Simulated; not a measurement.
A set of 12 reactions (ligand exchange), with CCSD(T)/CBS values in kJ/mol:

| reaction | ΔE |
| --- | --- |
| `[NH2][GeH2][NH][GeH2][NH2]` + H–F → `[NH2][GeH2][F]` + `[NH2][GeH2][NH2]` | -45.0 |
| `[OH][GeH2][NH][SiH](O)F` + H₂Se → `[OH][GeH2][SeH]` + `N[SiH](O)F` | -28.6 |
| `[OH][GeH2][C]#C[SiH3]` + `O[SiH2][SeH]` → `O[SiH2][Se][SiH3]` + `C#[C][GeH2][OH]` | -27.5 |
| `C=[N][GaH][CH3]` + `SS` → `[CH3][GaH][S]S` + `C=N` | -73.7 |
| `[SH][Ge][Cl]` + H₂S → `[SH][Ge][SH]` + HCl | 19.4 |
| `C[O][Zn][O][SiH3]` + H–F → `C[O][Zn][F]` + `O[SiH3]` | -5.6 |
| `C=[C](Cl)[AlH][SiH3]` + H₂S → `[SiH3][AlH][SH]` + `C=CCl` | -106.3 |
| `FBOC(F)(F)F` + `CC[SeH]` → `CC[Se]BF` + `OC(F)(F)F` | 49.3 |
| `CO[SiH2][AlH][CH3]` + `[SiH3]S` → `CO[SiH2]S[SiH3]` + `[CH3][AlH2]` | -86.1 |
| `CCB(C)O` + H₂Se → `CB(O)[SeH]` + `CC` | -65.5 |
| `O/C=N/BF` + `C[SeH]` → `C[Se]BF` + `N=CO` | 11.2 |
| `[O]=[W]([F])([F])([Cl])[Cl]` + H–F → `[O]=[W]([F])([F])([F])[Cl]` + HCl | -15.0 |

Computed with an electronic-structure code on PBE0-D4/def2-TZVP structures; ΔE is electronic, products minus reactants. CCSD(T)/CBS adds triple-zeta CCSD(T) − MP2 to the extrapolated MP2 energy (def2 sets, frozen cores). This one scheme is used for every species. DFT in def2-TZVPP. B3LYP here is the variant with VWN-RPA as its local correlation; programs differ in this. Elements past krypton have def2 core potentials. For Ga, Ge, Se, W outer-core shells are correlated without core-valence functions, which leaves a few kJ/mol of doubt a bond. Scalar relativity is left out up to krypton. One conformer a species, not always the lowest.

Question: Give the mean, mean absolute and largest difference (level minus CCSD(T)/CBS, kJ/mol) for: PBE-D4, r2SCAN-D4, B3LYP-D4, PBE0, B3LYP, HF/def2-TZVPP, MP2/def2-TZVPP, CCSD/def2-TZVPP, CCSD(T)/def2-TZVPP, MP2/def2-QZVPP, SCS-MP2/def2-QZVPP, HF/CBS(def2), MP2/CBS(def2), CCSD/CBS(def2). (An estimate is asked.)

Answer: The calculation gave: 
| level | mean | mean absolute | largest |
| --- | --- | --- | --- |
| PBE-D4 | -1.9 | 5.5 | 12.8 |
| r2SCAN-D4 | -2.6 | 5.4 | -15.0 |
| B3LYP-D4 | 0.4 | 5.4 | 13.8 |
| PBE0 | -2.3 | 6.4 | -15.0 |
| B3LYP | -0.8 | 11.1 | -27.2 |
| HF/def2-TZVPP | -0.9 | 12.1 | -29.0 |
| MP2/def2-TZVPP | 0.4 | 3.7 | 9.7 |
| CCSD/def2-TZVPP | 1.4 | 4.0 | -11.0 |
| CCSD(T)/def2-TZVPP | 1.5 | 2.6 | -6.2 |
| MP2/def2-QZVPP | -0.4 | 3.8 | 13.1 |
| SCS-MP2/def2-QZVPP | 0.1 | 2.9 | -7.3 |
| HF/CBS(def2) | -0.8 | 13.0 | -31.9 |
| MP2/CBS(def2) | -1.1 | 4.9 | 15.9 |
| CCSD/CBS(def2) | -0.1 | 2.1 | -4.8 |

The largest T1 diagnostic in the set is 0.021, for `[O]=[W]([F])([F])([Cl])[Cl]` (customary mark 0.02).

CCSD(T)/CBS is a level of theory with its own doubt, and the functionals carry their triple-zeta basis error, so these figures describe this set and don't rank the functionals.

Wall times of runs on species here (2 to 14 atoms): PBE-D4/def2-TZVPP single point (43 runs), 0.2 to 9.5 s each on 2 to 4 threads, plus one NVIDIA H100 GPU for 3 of the runs; r2SCAN-D4/def2-TZVPP single point (43 runs), 0.45 to 43 s each on 2 to 4 threads, plus one NVIDIA H100 GPU for 3 of the runs; MP2/def2-QZVPP single point (28 runs), 4.3 to 40 s each on 2 to 4 threads, plus one NVIDIA H100 GPU for 2 of the runs; PBE0-D4/def2-TZVP vibrational analysis (32 runs), 1.2 s to 3.7 min each on 2 to 4 threads, plus one NVIDIA H100 GPU for one of the runs. They ran on various AMD EPYC, Arm Neoverse and Intel Xeon processors (where recorded). Some hosts and some GPUs were shared with other jobs. The program was a development build.
